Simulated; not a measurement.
`CB(Cl)O[SiH3]` + H₂Se → `CB(Cl)[SeH]` + `O[SiH3]` at 600 K and 1 bar (ligand exchange at a B–O bond).

Calculated with an electronic-structure code (gas phase, PBE0-D4/def2-TZVP geometries, no zero-point term in ΔE). CCSD(T)/CBS adds triple-zeta CCSD(T) − MP2 to the extrapolated MP2 energy (def2 sets, frozen cores). For Se outer-core shells are correlated without core-valence functions, which leaves a few kJ/mol of doubt a bond. Scalar relativity is left out up to krypton. One conformer a species, not always the lowest.

```csv
species,CCSD(T)/CBS energy (Eh),H − E (kJ/mol),S (J/(mol·K))
`CB(Cl)O[SiH3]`,-890.63314,255.2,462.5
H₂Se,-2401.89790,57.0,244.8
`CB(Cl)[SeH]`,-2925.81492,182.7,407.6
`O[SiH3]`,-366.69042,135.7,307.9
```

H − E and S are ideal-gas, rigid-rotor, harmonic terms from PBE0-D4/def2-TZVP, for one conformer and one mirror image of each species. 1 Eh = 2625.50 kJ/mol, R = 8.31446 J/(mol·K).

Q: By hand: ΔE, ΔH, ΔS and ΔG.

A: ΔE = (-2925.81492) + (-366.69042) − (-890.63314) − (-2401.89790) = 0.02570 Eh = 67.5 kJ/mol. Δ(H − E) = 182.7 + 135.7 − 255.2 − 57.0 = 6.2, so ΔH = 73.7 kJ/mol. ΔS = 407.6 + 307.9 − 462.5 − 244.8 = 8.2 J/(mol·K). ΔG = 73.7 − 600 × (8.2)/1000 = 68.8 kJ/mol.

Q: By hand: the equilibrium constant, and the temperature at which ΔG would vanish if ΔH and ΔS stayed fixed.

A: log₁₀ K = −ΔG/(RT ln 10) = -6.0. ΔG = 0 at ΔH/ΔS = 8988 K, far beyond where these terms or the molecules hold.

The number of gas molecules stays the same, so ΔS is small and ΔH decides. A doubt of 5 kJ/mol in ΔE shifts log₁₀ K by 0.4 here. Other conformers and mirror images would add mixing entropy, several J/(mol·K) or more a flexible species. These are equilibria of isolated gas molecules and say nothing of rates. Largest T1 diagnostic: 0.012 (customary marks: 0.02 for closed shells, 0.045 for open ones).

Wall times of runs on species here (3 to 11 atoms): PBE0-D4/def2-TZVP relaxation (4 runs), 3.7 to 55 s each; PBE0-D4/def2-TZVP vibrational analysis (4 runs), 4.5 s to 2.5 min each. They ran on 2 to 4 threads of AMD EPYC 7R13 or Arm Neoverse V1 (where recorded). Some hosts were shared, and the program was a development build.
